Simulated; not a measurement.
Reactions of C2H5FOSi (`C=C(F)[SiH2]O`).

Isolated molecules relaxed with PBE0-D4/def2-TZVP; ΔE leaves out vibrations. CBS: MP2 limit from def2 TZ/QZ plus the TZ coupled-cluster correction, frozen cores. This one scheme is used for every species, atoms too. No spin–orbit coupling; open shells (•) take unrestricted orbitals. Spin–orbit coupling would lower the free atoms: a little for C, F, O, Si. One conformer a species, not always the lowest. Close contacts that the SMILES don't draw, and that count in the energies: Al···F 2.08 Å in `C=C(F)[SiH2][O][AlH2]`.

| reaction | MP2/CBS(def2) (kcal/mol) |
| --- | --- |
| `C=C(F)[SiH2]O` + H₂ → `C=C(F)[SiH3]` + H₂O | 18.0 |
| `C=C(F)[SiH2]O` + H₂ → `C=C[SiH2]O` + H–F | -25.6 |
| `C=C(F)[SiH2]O` + `OCO` → `OCO[SiH2]O` + `C=CF` | -27.4 |
| `C=C(F)[SiH2]O` + NH₃ → `C=C(F)[SiH2]N` + H₂O | 8.6 |
| `C=C(F)[SiH2]O` → 2 C• + F• + 5 H• + O• + Si• | 941.9 |
| `C=C(F)[SiH2]O` + `O[SiH]1C=C1` → `O[SiH2]O[SiH]1C=C1` + `C=CF` | -30.5 |
| `C=C(F)[SiH2]O` + CH₃SH → `CS[SiH2]O` + `C=CF` | -18.3 |
| `C=C(F)[SiH2]O` + H₂O → `C=C(O)[SiH2]O` + H–F | -5.3 |
| `C=C(F)[SiH2]O` → `F[SiH2]C1CO1` | 1.7 |
| `C=C(F)[SiH2]O` + `[OH][AlH2]` → `C=C(F)[SiH2][O][AlH2]` + H₂O | -11.0 |

(1) Give the CCSD(T)/CBS values in the same order. (Best estimate.)

Largest T1 diagnostic: 0.013, for `C=C(F)[SiH2][O][AlH2]`.

Answers

(1) The calculation gave: 16.5, -24.3, -26.8, 8.9, 922.3, -30.1, -17.1, -3.8, 4.1, -11.4 kcal/mol.

Wall-clock times of runs on species here (2 to 12 atoms): PBE0-D4/def2-TZVP relaxation (19 runs), 0.15 to 95 s each; PBE0-D4/def2-TZVP vibrational analysis (12 runs), 0.15 s to 4 min each. They ran on 2 to 4 threads of various AMD EPYC, Arm Neoverse and Intel Xeon processors (where recorded). Some hosts were shared with other jobs. The program was a development build.
